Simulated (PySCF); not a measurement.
Caution: the highest occupied level lies above zero: the isolated polyanion is unbound against loss of an electron, or held by its Coulomb barrier alone, so the level follows the basis.  The multiplicity was assumed; other spin states weren't computed. def2 core potentials replace the inner electrons of Os. The geometry has D4d symmetry (within 0.05 Å) and had no frequency check at the DFT level, so a distortion to lower symmetry isn't ruled out.

Z-matrix (Å, degrees):
```
Os
Os 1 2.2145
Cl 1 2.3581 2 105.09
Cl 1 2.3581 2 105.09 3 -180.00
Cl 1 2.3581 2 105.09 4 90.00
Cl 1 2.3581 2 105.09 5 180.00
Cl 2 2.3581 1 105.08 3 44.99
Cl 2 2.3581 1 105.08 3 -45.01
Cl 2 2.3581 1 105.08 3 134.99
Cl 2 2.3581 1 105.08 3 -135.01
```
Charge -2, spin multiplicity 1.

### Question
Predict the HOMO and total energy from TPSSh-D3(BJ)/def2-SVPD // PBE-D3(BJ)/def2-SVP (PySCF).

### Answer

The HOMO comes out as 0.52 eV. The total energy is -105103.29 eV.
